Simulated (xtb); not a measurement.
HO4S, charge -1, singlet, geometry from GFN2-xTB (a state made from the parent by changing its charge); GFN2-xTB (xtb 6.7.1).

xtb was given this input:
```
$ xtb mol.xyz --gfn 2 --chrg -1 --ohess --json

# file mol.xyz
6

O     -0.62050133     1.34233342    -0.06705270
S     -0.13544151    -0.02776763     0.02131746
O      0.02178019    -0.49165105     1.39326587
O     -0.77967893    -0.96380427    -0.87265814
O      1.43686759     0.08496572    -0.51912808
H      1.69932377     0.66953173     0.18350485
```

What the program printed (banner, timings and long lists left out):

```
   ID    Z sym.   atoms
    1    8 O      1, 3-5
    2   16 S      2
    3    1 H      6

           -------------------------------------------------
          |                Calculation Setup                |
           -------------------------------------------------

           -------------------------------------------------
          |                 G F N 2 - x T B                 |
           -------------------------------------------------

          ...................................................
          :                      SETUP                      :
          :.................................................:
          :  # basis functions                  27          :
          :  # atomic orbitals                  26          :
          :  # shells                           12          :
          :  # electrons                        32          :
          :  max. iterations                   250          :
          :  Hamiltonian                  GFN2-xTB          :
          :  restarted?                      false          :
          :  GBSA solvation                  false          :
          :  PC potential                    false          :
          :  electronic temp.          300.0000000     K    :
          :  accuracy                    1.0000000          :
          :  -> integral cutoff          0.2500000E+02      :
          :  -> integral neglect         0.1000000E-07      :
          :  -> SCF convergence          0.1000000E-05 Eh   :
          :  -> wf. convergence          0.1000000E-03 e    :
          :  Broyden damping             0.4000000          :
          :  net charge                         -1          :
          :  unpaired electrons                  0          :
          ...................................................

 iter      E             dE          RMSdq      gap      omega  full diag
   1    -20.3577869 -0.203578E+02  0.100E+01    9.58       0.0  T
   2    -20.3689346 -0.111478E-01  0.586E+00    9.06       1.0  T
   3    -20.3742005 -0.526587E-02  0.108E+00    8.59       1.0  T
   4    -20.3749745 -0.773966E-03  0.572E-01    8.61       1.0  T
   5    -20.3753055 -0.331076E-03  0.211E-01    8.61       1.0  T
   6    -20.3753603 -0.547184E-04  0.819E-02    8.60       1.0  T
   7    -20.3753669 -0.668421E-05  0.158E-02    8.59       2.6  T
   8    -20.3753670 -0.715547E-07  0.874E-03    8.59       4.7  T
   9    -20.3753671 -0.926019E-07  0.222E-03    8.59      18.4  T
[...]
         :: total energy             -20.294675190004 Eh    ::
 * total energy  :   -20.2946752 Eh     change       -0.1406519E-10 Eh
   *** GEOMETRY OPTIMIZATION CONVERGED AFTER 1 ITERATIONS ***
         :: total energy             -20.294675190018 Eh    ::
[...]
          :  scaling factor                  1.0000000      :
          :  rotor cutoff                   50.0000000 cm⁻¹ :
          :  imag. cutoff                  -20.0000000 cm⁻¹ :
          :.................................................:

    mode    ω/cm⁻¹     T·S(HO)/kcal·mol⁻¹    T·S(FR)/kcal·mol⁻¹   T·S(vib)
   ------------------------------------------------------------------------
       1     74.89    -1.19869 ( 83.43%)    -0.93618 ( 16.57%)    -1.15518
   ------------------------------------------------------------------------

   temp. (K)  partition function   enthalpy   heat capacity  entropy
                                   cal/mol     cal/K/mol   cal/K/mol   J/K/mol
 298.15  VIB   6.80                 1512.702     10.968      8.739
         ROT  0.750E+05              888.752      2.981     25.288
         INT  0.510E+06             2401.454     13.949     34.027
         TR   0.925E+27             1481.254      4.968     39.611
         TOT                        3882.7080    18.9173    73.6383   308.1025

       T/K    H(0)-H(T)+PV         H(T)/Eh          T*S/Eh         G(T)/Eh
   ------------------------------------------------------------------------
    298.15    0.618749E-02    0.309790E-01    0.349879E-01   -0.400888E-02
   ------------------------------------------------------------------------

         :::::::::::::::::::::::::::::::::::::::::::::::::::::
         ::                  THERMODYNAMIC                  ::
         :::::::::::::::::::::::::::::::::::::::::::::::::::::
         :: total free energy         -20.298684072043 Eh   ::
         ::.................................................::
         :: total energy              -20.294675190018 Eh   ::
         :: zero point energy           0.024791540249 Eh   ::
         :: G(RRHO) w/o ZPVE           -0.028800422274 Eh   ::
         :: G(RRHO) contrib.           -0.004008882025 Eh   ::
         :::::::::::::::::::::::::::::::::::::::::::::::::::::

optimized geometry written to: xtbopt.xyz

           -------------------------------------------------
          | TOTAL ENERGY              -20.294675190018 Eh   |
          | TOTAL ENTHALPY            -20.263696160644 Eh   |
          | TOTAL FREE ENERGY         -20.298684072043 Eh   |
          | GRADIENT NORM               0.000047968766 Eh/α |
          | HOMO-LUMO GAP               8.592106179376 eV   |
           -------------------------------------------------

normal termination of xtb
```
